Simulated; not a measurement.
Polarisabilities and homonuclear dispersion coefficients (atomic units). All-electron calculation, scalar-relativistic Kohn-Sham, LDA (Slater exchange, VWN5 correlation), spin-polarised, spherical densities, finite nucleus; open shells are filled with parallel spins first (spin-orbit coupling, left out, can overturn this in heavy ions); Fermi nuclear charge, rms radius of each element as measured or else 0.836 A^(1/3) + 0.57 fm. Program: a radial shooting solver on a logarithmic mesh with Libxc functionals. Response by self-consistent Sternheimer equations with the Hartree and adiabatic LDA kernel, the relativistic mass of each level held fixed and spin-orbit coupling left out. For heavy and open-shell atoms this level of theory can miss by tens of per cent. "Uncoupled" leaves out the induced potential. Quadrupole and octupole values are given only where no p, d or f shell is open.

species,configuration,alpha1 (bohr^3),"alpha1, uncoupled",alpha2 (bohr^5),alpha3 (bohr^7),C6,C8,recommended alpha1
Lr+,[Rn] 5f14 7s2,45.86,79.45,640.2,6277,466.7,26770,-
Be,[He] 2s2,43.77,80.49,369.5,5889,263.6,13530,37.74 +/- 0.03
Sm,[Xe] 4f6 6s2,174.4,334.5,-,-,2769,-,192 +/- 20
Os,[Xe] 4f14 5d6 6s2,51.38,105.4,-,-,576.2,-,57 +/- 3
Pa2+,[Rn] 5f2 6d1,23.57,38.58,-,-,172.3,-,-
Hs,[Rn] 5f14 6d6 7s2,45.77,96.99,-,-,574.2,-,36 +/- 4
Rn3+,[Hg] 6p3,11.01,18.03,-,-,80.17,-,-
Xe,[Xe],28.72,47.43,228.6,3843,306.3,12730,27.32 +/- 0.2

Recommended values: Schwerdtfeger and Nagle, table of static dipole polarisabilities (2023 update), measured or computed.

Timing: 8 timed runs behind this took 0.2 to 2.8 s of wall time each (median 2.1 s), on one thread (processor not recorded).
